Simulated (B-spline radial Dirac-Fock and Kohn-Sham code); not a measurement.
## Subshell photoionisation cross sections of Db against photon energy

System: the free dubnium atom in the configuration [Rn] 5f14 6d3 7s2 (predicted ground configuration).

These are calculated numbers from a radial B-spline solver; the model is a relativistic central-field model (Hartree-Slater potential of the initial state, Latter tail, multipole expansion of the photon field, Dirac-Fock thresholds). Values are in kb; a dash marks an energy below the computed threshold. Values for outer subshells far above threshold carry numerical ripple of a few per cent.

```csv
hν (eV),4p3/2,5p3/2,6p3/2,6d3/2,6d5/2
21.22,–,–,–,6890,9820
40.81,–,–,6550,1550,1830
60,–,–,2390,506,553
80,–,–,891,209,221
100,–,–,445,103,107
150,–,–,176,23.5,24.8
200,–,–,108,7.72,9.31
300,–,–,62.8,3.31,5.34
400,–,233,44.3,2.93,4.96
600,–,144,26.6,2.59,4.04
800,–,104,18.4,2.19,3.24
1000,–,78.8,13.6,1.79,2.55
1253.6,–,58.3,9.79,1.40,1.93
1486.9,–,45.7,7.58,1.12,1.51
2000,91.3,29.3,4.80,0.727,0.940
2984.4,52.1,15.3,2.44,0.365,0.452
4000,32.4,9.00,1.44,0.202,0.244
5414.7,19.0,5.22,0.835,0.105,0.123
6000,15.7,4.32,0.690,0.0830,0.0960
8047.8,8.91,2.40,0.382,0.0406,0.0456
9251.7,6.68,1.78,0.283,0.0283,0.0313
12000,3.83,1.02,0.161,0.0140,0.0151
15000,2.34,0.622,0.0987,0.00750,0.00788
17479.3,1.65,0.438,0.0696,0.00479,0.00495
22162.9,0.931,0.247,0.0393,0.00232,0.00233
30000,0.436,0.116,0.0184,0.000891,0.000862
40000,0.206,0.0548,0.00872,0.000347,0.000323
59318.2,0.0701,0.0187,0.00298,9.07e-05,8.01e-05
80000,0.0300,0.00803,0.00128,3.20e-05,2.71e-05
100000,0.0157,0.00421,0.000671,1.46e-05,1.20e-05
150000,0.00477,0.00128,0.000205,3.51e-06,2.73e-06
200000,0.00204,0.000549,8.76e-05,1.29e-06,9.67e-07
```

At 200000 eV the multipoles beyond E1 give 51.0 % of 4p3/2, 50.9 % of 5p3/2, 50.8 % of 6p3/2, 70.9 % of 6d3/2, 72.6 % of 6d5/2.
